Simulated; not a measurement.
Values are calculated unless marked as measured or tabulated.
Species: Pa IX. Configuration: [Xe] 4f14 5d9 6s2 6p4 (not the ground configuration).

Code: a radial shooting solver on a logarithmic mesh with Libxc functionals. Model: scalar-relativistic Kohn-Sham, LDA (Slater exchange, Perdew-Wang correlation), spin-polarised, spherical densities, finite nucleus; open shells are filled with parallel spins first (spin-orbit coupling, left out, can overturn this in heavy ions); Fermi nuclear charge, rms radius 5.6995 fm.

Energy parts (eV):
| part | energy |
|---|---|
| total | -739055.72 |
| kinetic | 864042.36 |
| electron-nucleus | -1857444.36 |
| Hartree | 266448.16 |
| exchange-correlation | -12101.88 |

Orbitals (lengths in bohr, moments of r in powers of bohr):
orbital  occ.  eigenvalue (eV)       <r^4>
1s up       1        -112919.5   2.082e-07
1s down     1        -112919.4   2.082e-07
2s up       1        -21122.69  0.00002866
2s down     1        -21122.42  0.00002866
2p up       3        -17652.76  0.00002575
2p down     3        -17652.49  0.00002575
3s up       1        -5398.450    0.001012
3s down     1        -5398.257    0.001012
3p up       3        -4431.923    0.001195
3p down     3        -4431.717    0.001195
3d up       5        -3574.773   0.0009211
3d down     5        -3574.530   0.0009211
4s up       1        -1449.090     0.02060
4s down     1        -1448.767     0.02059
4p up       3        -1132.807     0.02844
4p down     3        -1132.475     0.02842
4d up       5        -808.5996     0.03587
4d down     5        -808.2266     0.03583
4f up       7        -463.0312     0.04207
4f down     7        -462.6375     0.04195
5s up       1        -405.6934      0.3687
5s down     1        -404.5426      0.3677
5p up       3        -307.1182      0.5938
5p down     3        -305.8466      0.5915
5d up       5        -201.1552       1.142
5d down     4        -199.7274       1.133
6s up       1        -142.4679       6.166
6s down     1        -140.4664       6.177
6p up       3        -113.2826       10.71
6p down     1        -111.2709       10.87

The highest occupied level is 6p down at -111.27 eV. Spin moment in Bohr magnetons: 3. The density falls to 0.001 e/bohr^3 at r = 3.00 bohr. Summed over all electrons, <r^2> = 33.49 bohr^2, which gives a Langevin (diamagnetic) susceptibility term of -26.5 x 10^-6 cm^3/mol.

Timing: the calculation behind this needed 0.38 s of wall time on one thread (processor not recorded).
